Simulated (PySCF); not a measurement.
Geometry:
```
atom   x (Å)   y (Å)   z (Å)
 Zr1  -0.307  -0.994  -1.867
  C2   0.053   0.204   0.285
  C3   0.652   1.578   0.289
  C4   0.820   2.131   1.702
  C5   0.763  -1.024   0.379
  C6  -0.169  -2.089   0.357
  C7  -1.467  -1.529   0.263
  C8  -1.330  -0.121   0.223
  H9   1.629   1.546  -0.219
 H10   0.014   2.249  -0.307
 H11   1.482   1.490   2.303
 H12  -0.148   2.194   2.221
 H13   1.258   3.140   1.675
 H14   1.847  -1.121   0.431
 H15   0.068  -3.153   0.387
 H16  -2.402  -2.086   0.205
 H17  -2.143   0.599   0.130
Cl18   1.918  -0.999  -2.655
Cl19  -1.330   0.877  -2.873
Cl20  -1.346  -2.878  -2.827
```

Geometry: PBE0-D3(BJ)/def2-SVP; GIAO shifts from PySCF 2.14.0 with density-fitted response routines, gas phase, scalar relativity only through the core potential, averaged over equivalent atoms.

At PBE0/pcSseg-1 (def2-TZVP on Zr) (276 basis functions, 90 s wall time on 1 thread of an Arm Neoverse V2, shared host):
```csv
atoms,δ (ppm)
C2,141.4
C5/C8,122.6
C6/C7,120.3
C3,27.2
C4,19.9
H14/H17,6.61
H15/H16,6.50
H9/H10,2.47
H11/H12/H13,1.30
Cl18/Cl19/Cl20,449.9
```

Scale: $^{13}$C (σref 184.41), $^{1}$H (σref 31.27) vs TMS; $^{35}$Cl (σref 943.27) against HCl (reference shieldings calculated alike).

**Question.** What do these become at KT2/pcSseg-1 (def2-TZVP on Zr)?

**Answer.** 
| atoms | δ at KT2/pcSseg-1 (def2-TZVP on Zr) | change |
| --- | --- | --- |
| C2 | 132.4 | -9.0 |
| C5/C8 | 113.0 | -9.6 |
| C6/C7 | 111.2 | -9.1 |
| C3 | 29.3 | +2.1 |
| C4 | 20.9 | +1.0 |
| H14/H17 | 6.42 | -0.19 |
| H15/H16 | 6.33 | -0.17 |
| H9/H10 | 2.56 | +0.09 |
| H11/H12/H13 | 1.30 | +0.00 |
| Cl18/Cl19/Cl20 | 487.1 | +37.2 |

Shifts are taken against calculated references (same method and geometry level): $^{13}$C (σref 183.22), $^{1}$H (σref 31.18) against TMS; HCl for $^{35}$Cl (σref 942.74).

The largest change is at Cl18/Cl19/Cl20 (chlorine bonded to Zr). Cost: 276 basis functions, 110 s wall time on 1 thread of an Arm Neoverse V2, shared host. The order of the carbon signals is the same at both levels.

Zr is described by an effective core potential, so it has no shielding of its own here; spin–orbit effects on the atoms bonded to it, which can be large, are absent, and the values of these neighbours are rough. The averaged Cl atoms aren't alike in the static structure (σ from 473 to 507 ppm); the average presumes fast exchange among these sites.
